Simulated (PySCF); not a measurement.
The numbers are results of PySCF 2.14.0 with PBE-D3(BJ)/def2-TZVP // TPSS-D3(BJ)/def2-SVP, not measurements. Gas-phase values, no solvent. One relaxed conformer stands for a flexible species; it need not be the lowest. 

Reference species: [Pt(CO)4] (neutral, multiplicity 1).

- HOMO = -6.70 eV
- LUMO = -2.27 eV

Changed species: [Pt(CO)3(H2S)] (L = H2S; the reference has L = CO).

Predict the effect on the HOMO and LUMO.

the HOMO rises by 0.66 eV, to -6.04 eV; the LUMO falls by 0.79 eV, to -3.06 eV.
